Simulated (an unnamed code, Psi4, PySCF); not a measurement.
C3H5BCl2 (SMILES C=CCB(Cl)Cl), singlet, at a GFN2-xTB geometry, atoms displaced at random by about 0.03 Å a coordinate. Base run: HF/STO-3G, gradient (PySCF).

PySCF was given this input:
```python
from pyscf import gto, scf

mol = gto.Mole()
mol.atom = '''
    B    -0.03095231   -0.17517929    0.50354728
    C    -0.00546964   -0.89631990   -0.92972407
    C    -0.30075358   -0.06572937   -2.07792039
    C     0.53070816    0.22677895   -3.01686561
    H    -0.69812024   -1.79027505   -0.83985472
    H     0.96813672   -1.38619941   -1.04008244
    H    -1.31998385    0.29542078   -2.08476251
    H     1.53126563   -0.23030064   -3.05306095
    H     0.28319501    0.87297791   -3.80891347
    Cl   -0.70965791    1.37878823    0.70129287
    Cl    0.63449949   -0.96985059    1.89142404
'''
mol.basis = 'sto-3g'
mol.verbose = 4
mol.build()

mf = scf.RHF(mol)
mf.kernel()
g = mf.nuc_grad_method()
grad = g.kernel()
```

Programs used: unnamed code, Psi4, PySCF; a row that names a program was run with it.

The coordinate followed is y of atom 7.

The base run was repeated with changes; each row names its change, and settings that it needs were set with it.

```json
[
 {"change": "base", "dE/dx (Eh/bohr)": "-0.009487", "net force (Eh/bohr)": "0.000000"},
 {"change": "finite difference step (bohr) = 0.2; conv_tol = 1e-11", "dE/dx (Eh/bohr)": "-0.008690", "net force (Eh/bohr)": "-"},
 {"change": "finite difference step (bohr) = 1e-4; conv_tol = 1e-11", "dE/dx (Eh/bohr)": "-0.009487", "net force (Eh/bohr)": "-"},
 {"change": "conv_tol = 1e-11", "dE/dx (Eh/bohr)": "-0.009487", "net force (Eh/bohr)": "0.000000"},
 {"change": "finite difference step (bohr) = 0.05; conv_tol = 1e-11", "dE/dx (Eh/bohr)": "-0.009437", "net force (Eh/bohr)": "-"},
 {"change": "finite difference step (bohr) = 1e-3; conv_tol = 1e-11", "dE/dx (Eh/bohr)": "-0.009487", "net force (Eh/bohr)": "-"},
 {"change": "code = unnamed", "dE/dx (Eh/bohr)": "-0.009487", "net force (Eh/bohr)": "0.000000"},
 {"change": "conv_tol = 1e-4", "dE/dx (Eh/bohr)": "-0.009496", "net force (Eh/bohr)": "0.000000"},
 {"change": "code = psi4", "dE/dx (Eh/bohr)": "-0.009486", "net force (Eh/bohr)": "0.000000"},
 {"change": "density fitting = on", "dE/dx (Eh/bohr)": "-0.009486", "net force (Eh/bohr)": "0.000000"},
 {"change": "finite difference step (bohr) = 1e-5; conv_tol = 1e-11", "dE/dx (Eh/bohr)": "-0.009487", "net force (Eh/bohr)": "-"},
 {"change": "conv_tol = 1e-6", "dE/dx (Eh/bohr)": "-0.009487", "net force (Eh/bohr)": "0.000000"}
]
```

The net force is zero for an exact gradient.
